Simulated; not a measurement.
C₂H₈B₆⁺, that is closo-1,2-C2B6 with one electron fewer. Charge 1, multiplicity 2. Geometry PBE-D4/def2-SVP, that of the neutral singlet; atoms count from 1.

| atom | x (Å) | y (Å) | z (Å) |
| --- | --- | --- | --- |
| C1 | -1.194 | -0.697 | 0.056 |
| C2 | -0.499 | -0.284 | 1.259 |
| B3 | 1.376 | -0.146 | -0.745 |
| B4 | 0.553 | 1.263 | -0.753 |
| B5 | 0.437 | -1.245 | 0.175 |
| B6 | -0.871 | 0.994 | 0.162 |
| B7 | -0.377 | -0.227 | -1.228 |
| B8 | 0.836 | 0.493 | 0.871 |
| H9 | -2.140 | -1.249 | 0.075 |
| H10 | -0.874 | -0.497 | 2.266 |
| H11 | 2.429 | -0.451 | -1.249 |
| H12 | 0.807 | 2.326 | -1.265 |
| H13 | 0.624 | -2.401 | 0.464 |
| H14 | -1.787 | 1.727 | 0.440 |
| H15 | -0.842 | -0.505 | -2.307 |
| H16 | 1.520 | 0.898 | 1.781 |

Estimate the Mulliken populations from the PBE0/def2-TZVP orbitals of the program.


| atom | charge (e) | spin (α − β) |
| --- | --- | --- |
| C1 | -0.07 | 0.05 |
| C2 | -0.07 | 0.05 |
| B3 | 0.04 | 0.36 |
| B4 | 0.04 | 0.36 |
| B5 | -0.01 | 0.11 |
| B6 | -0.01 | 0.11 |
| B7 | -0.16 | -0.05 |
| B8 | -0.16 | -0.05 |
| H9 | 0.25 | 0.00 |
| H10 | 0.25 | 0.00 |
| H11 | 0.15 | 0.00 |
| H12 | 0.15 | 0.00 |
| H13 | 0.16 | 0.03 |
| H14 | 0.16 | 0.03 |
| H15 | 0.13 | 0.01 |
| H16 | 0.13 | 0.01 |
Mulliken values depend strongly on the basis.

Where does the spin sit?

Summed by element: C 0.09, B 0.84, H 0.07, of 1 unpaired in all. Largest on single atoms: B4 0.36, B3 0.36, B6 0.11.

And the Mayer bond orders between heavy atoms (over 0.3)?

C1–C2 1.02 (1.45 Å); C1–B5 0.53 (1.73 Å); C1–B6 0.53 (1.73 Å); C1–B7 0.78 (1.59 Å); C2–B5 0.53 (1.73 Å); C2–B6 0.53 (1.72 Å); C2–B8 0.78 (1.59 Å); B3–B4 0.72 (1.63 Å); B3–B5 0.61 (1.71 Å); B3–B7 0.55 (1.82 Å); B3–B8 0.55 (1.82 Å); B4–B6 0.61 (1.71 Å); B4–B7 0.55 (1.82 Å); B4–B8 0.55 (1.82 Å); B5–B7 0.44 (1.92 Å); B5–B8 0.44 (1.91 Å); B6–B7 0.44 (1.92 Å); B6–B8 0.44 (1.91 Å).
